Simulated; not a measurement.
C2H7AlCl2O2 (SMILES COC.[OH][Al]([Cl])[Cl]), singlet, geometry from GFN2-xTB (such geometries of metal compounds can be far from the true shape); CASSCF(6,6)/STO-3G run with an electronic-structure code.

Input for the program:
Input:
```yaml
crystal:
  periodic: [false, false, false]
  atoms:
    - {symbol: Al, position_ang: [-0.04819262, 0.67310847, 0.04390628]}
    - {symbol: Cl, position_ang: [2.01035661, 0.71910020, -0.06321341]}
    - {symbol: Cl, position_ang: [-0.94110520, 0.63134915, 1.89561744]}
    - {symbol: O, position_ang: [-0.82528296, 1.46083735, -1.18392051]}
    - {symbol: H, position_ang: [-1.34038985, 2.04048731, -1.72060808]}
    - {symbol: C, position_ang: [0.04019557, -1.52851169, -1.88977441]}
    - {symbol: O, position_ang: [-0.36808993, -1.20485217, -0.57676397]}
    - {symbol: C, position_ang: [-0.78037512, -2.33221146, 0.16740823]}
    - {symbol: H, position_ang: [-0.79224627, -1.96138180, -2.45252491]}
    - {symbol: H, position_ang: [0.35789950, -0.59841973, -2.35625821]}
    - {symbol: H, position_ang: [0.87847079, -2.23067180, -1.87181853]}
    - {symbol: H, position_ang: [0.03737919, -3.05365661, 0.25690194]}
    - {symbol: H, position_ang: [-1.63953585, -2.81016741, -0.31360095]}
    - {symbol: H, position_ang: [-1.06428726, -1.97778121, 1.15593115]}
basis:
  gaussian:
    orbitals: STO-3G
hamiltonian:
  xc: hf
magnetization: {spin_polarized: false}
correlation: {active_space: {window: {electrons: 6, orbitals: 6}}}
```

It wrote (shortened):

```
Functional definition: HF
677 factors; integrals over basis functions are off by at most 4.2e-5 eV
mean field evaluation 1: about -37411.8730 eV, gradient 3.1e1 eV
mean field evaluation 2: about -37412.1114 eV, gradient 3.1e1 eV
mean field evaluation 4: about -37415.5305 eV, gradient 1.4e0 eV
mean field evaluation 8: about -37415.5369 eV, gradient 6.2e-6 eV
mean field -37415.53689541 eV, -1374.9956197444 hartree, gradient 1.2e-6 eV, S^2 0.000000; 0 other end points of the search recorded, 0 dependent functions left out
reference -37415.53689541 eV, -1374.9956197444 hartree; 41, 41 occupied and 13, 13 virtual orbitals, 677 factors
state -37416.98140391 eV, -1375.0487044528 hartree
Total energy: -37416.98140391 eV, -1375.0487044528 hartree
```
